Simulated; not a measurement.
Pm4+, 57 electrons, occupied as [Xe] 4f3 (the NIST ground configuration).

Method: scalar-relativistic Kohn-Sham, PW91, spin-polarised, spherical densities, point nucleus; open shells are filled with parallel spins first (spin-orbit coupling, left out, can overturn this in heavy ions); computed with a radial shooting solver on a logarithmic mesh with Libxc functionals.

Energy parts (hartree):
total: -10018.8589
kinetic: 10687.3008
electron-nucleus: -24254.1700
Hartree: 3776.1379
exchange-correlation: -228.1276

Orbitals (lengths in bohr, moments of r in powers of bohr):
| orbital | occ. | eigenvalue (hartree) | <r> | <r^4> |
|---|---|---|---|---|
| 1s up | 1 | -1656.654 | 0.02318 | 1.417e-06 |
| 1s down | 1 | -1656.654 | 0.02318 | 1.417e-06 |
| 2s up | 1 | -270.9644 | 0.09896 | 0.0002295 |
| 2s down | 1 | -270.9638 | 0.09896 | 0.0002295 |
| 2p up | 3 | -242.1788 | 0.08711 | 0.0001696 |
| 2p down | 3 | -242.1784 | 0.08711 | 0.0001696 |
| 3s up | 1 | -60.66847 | 0.2606 | 0.009093 |
| 3s down | 1 | -60.62905 | 0.2605 | 0.009076 |
| 3p up | 3 | -51.63172 | 0.2589 | 0.009509 |
| 3p down | 3 | -51.59255 | 0.2587 | 0.009487 |
| 3d up | 5 | -39.23819 | 0.2364 | 0.007729 |
| 3d down | 5 | -39.20788 | 0.2362 | 0.007703 |
| 4s up | 1 | -13.64001 | 0.5907 | 0.2245 |
| 4s down | 1 | -13.54068 | 0.5906 | 0.2246 |
| 4p up | 3 | -10.66045 | 0.6243 | 0.2921 |
| 4p down | 3 | -10.56148 | 0.6243 | 0.2924 |
| 4d up | 5 | -6.44794 | 0.6796 | 0.4607 |
| 4d down | 5 | -6.35009 | 0.6801 | 0.4638 |
| 4f up | 3 | -1.91168 | 0.8667 | 1.961 |
| 4f down | 0 | -1.82278 | 0.8797 | 2.151 |
| 5s up | 1 | -3.15227 | 1.365 | 6.239 |
| 5s down | 1 | -3.10208 | 1.375 | 6.432 |
| 5p up | 3 | -2.36282 | 1.543 | 10.51 |
| 5p down | 3 | -2.32489 | 1.557 | 10.90 |
| 5d up | 0 | -1.35461 | 2.019 | 32.83 |
| 5d down | 0 | -1.33496 | 2.043 | 34.33 |
| 6s up | 0 | -1.14255 | 2.943 | 125.5 |
| 6s down | 0 | -1.13276 | 2.962 | 128.8 |

The highest occupied level is 4f up at -52.019 eV. Summed over all electrons, <r^2> = 33.36 bohr^2, which gives a Langevin (diamagnetic) susceptibility term of -26.4 x 10^-6 cm^3/mol. The density falls to 0.001 e/bohr^3 at r = 3.20 bohr.

The calculation behind this took 0.29 s on one thread of AMD EPYC 7R43. The host was shared with other jobs.
